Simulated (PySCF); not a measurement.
Species: C4H14N2Si2.
Numbering: `[CH3:1][CH2:2][N:3]1[SiH2:4][CH2:5][NH:6][Si@H:7]1[CH3:8]`

Structure used (GFN2-xTB), in Å, numbered top down from 1:
```xyz
22
C4H14N2Si2 angstrom
C      2.3321    0.8526   -1.0921
C      1.6105    0.7758    0.2506
N      0.4685   -0.1025    0.2160
Si     0.5939   -1.7982    0.4770
C     -1.2479   -2.2207    0.2402
N     -1.9695   -0.9675    0.1618
Si    -1.1034    0.4277   -0.3224
C     -1.7179    1.9695    0.5840
H      1.6527    1.2184   -1.8573
H      3.1858    1.5232   -1.0252
H      2.6790   -0.1364   -1.3813
H      1.2796    1.7778    0.5388
H      2.3096    0.4171    1.0125
H      1.0958   -2.0680    1.8294
H      1.4183   -2.5099   -0.5129
H     -1.3906   -2.8173   -0.6686
H     -1.6411   -2.8168    1.0678
H     -2.9534   -1.0710   -0.0269
H     -1.0720    0.6905   -1.7808
H     -1.1310    2.8373    0.3033
H     -2.7494    2.1790    0.3241
H     -1.6601    1.8589    1.6615
```

Definitions: NICS(0) = −σiso at the ring centroid; NICS(1) = −σiso and NICS(1)zz = −σzz at ±1 Å along the ring normal z. Level: GIAO PBE0/pcSseg-1 (PySCF, non-relativistic, gas phase) on the GFN2-xTB geometry, one conformer.

Ring bond lengths (Å), with Mayer bond orders in brackets: N3–Si4 1.720 (0.97), Si4–C5 1.904 (0.91), C5–N6 1.448 (0.95), N6–Si7 1.712 (1.00), Si7–N3 1.744 (0.88).

Problem. Give the NICS values of each ring in ppm.

Solution. 
| ring | type | NICS(0) | NICS(1), two faces | NICS(1)zz, two faces | rms pucker (Å) | centre to ring atoms, mean (Å) |
| --- | --- | --- | --- | --- | --- | --- |
| N3–Si4–C5–N6–Si7 | 5-membered ring with 2 N and 2 Si; formal bonds all single | -5.8 | -2.8 / -2.2 | -0.5 / -0.7 | 0.11 | 1.44 |

Problem. What do they say, and how far can they be read as aromaticity?

Solution. 
- N3–Si4–C5–N6–Si7: mean NICS(1)zz -0.6 ppm, near zero. Si4, C5, Si7 have four or more neighbours, and the NICS criterion for π rings isn't applied.

Problem. What is the mean of the two in-plane components of NICS at the second NICS(1) probe listed for ring N3–Si4–C5–N6–Si7, 1 Å off the ring?

Solution. The isotropic value is a third of the trace: (3 × -2.2 − (-0.7))/2 = -3.0 ppm.

Problem. Give the inner angles of the rings and the Hirshfeld charges of the ring atoms.

Solution. 
- N3–Si4–C5–N6–Si7: N3 114.3° (-0.260 e), Si4 97.4° (+0.370 e), C5 107.3° (-0.115 e), N6 117.9° (-0.251 e), Si7 96.9° (+0.413 e); sum 533.9° against 540° for a flat convex ring.

Run time: the PBE0/pcSseg-1 NMR shielding run behind this (22 atoms in its input) needed 62 s (wall time) on one thread of Arm Neoverse V1, with a peak memory of 1 GiB. The host was shared, so the time is rough.
